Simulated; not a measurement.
Gas-phase reaction R1 + R2 → P1, each structure at its B3LYP-D3(BJ)/def2-TZVP stationary point, reached from a drawn start (curvature not checked).
R1, H2O3S (SMILES O=S(O)O) (charge 0, multiplicity 1):
```
atom    x (Å)    y (Å)    z (Å)
----  -------  -------  -------
O      1.1465  -0.3479   0.7522
S     -0.2628   0.4682   0.6530
O     -0.0788   1.4459  -0.4115
O     -1.2386  -0.6828   0.0324
H      1.6280  -0.2436  -0.0872
H     -1.1943  -0.6399  -0.9390
```
P1, H4O4S (SMILES O.O=S(O)O) (charge 0, multiplicity 1):
```xyz
9

O     -0.45887     0.65435     1.32222
S     -0.88714     1.34086    -0.06294
O      0.23081     1.14217    -0.99683
O     -2.06188     0.33130    -0.57459
H      0.17205    -0.09544     1.14744
H     -1.66106    -0.46130    -0.97244
O      1.23789    -1.11928     0.19559
H      2.13838    -1.36332     0.43237
H      1.28972    -0.42924    -0.49101
```
R2, H2O (SMILES O) (charge 0, multiplicity 1, Z-matrix in Å and degrees):
```
O
H 1 0.9627
H 1 0.9627 2 105.24
```

P less R. No zero-point or thermal terms. One arrangement of each flexible species, with no search for the lowest. No counterpoise correction.

Frozen-core correlation throughout. CBS: X⁻³ extrapolation of the correlation energy, Hartree–Fock from the larger set.

The values were computed with an electronic-structure code (Gaussian basis) for Hartree–Fock, density functionals and correlated methods. No computed number here is a measurement.

Problem. Estimate the reaction energy that MP2/CBS(aug-cc-pV(T+d)Z, aug-cc-pV(Q+d)Z) + ΔCCSD(T)/aug-cc-pV(T+d)Z returns for this input.

Solution. -11.7 kcal/mol

Problem. Predict the reaction energy from CCSD/aug-cc-pV(D+d)Z.

Solution. -10.9 kcal/mol

Problem. What is the computed reaction energy (HF/aug-cc-pV(Q+d)Z)?

Solution. -7.5 kcal/mol

The program is an electronic-structure code.
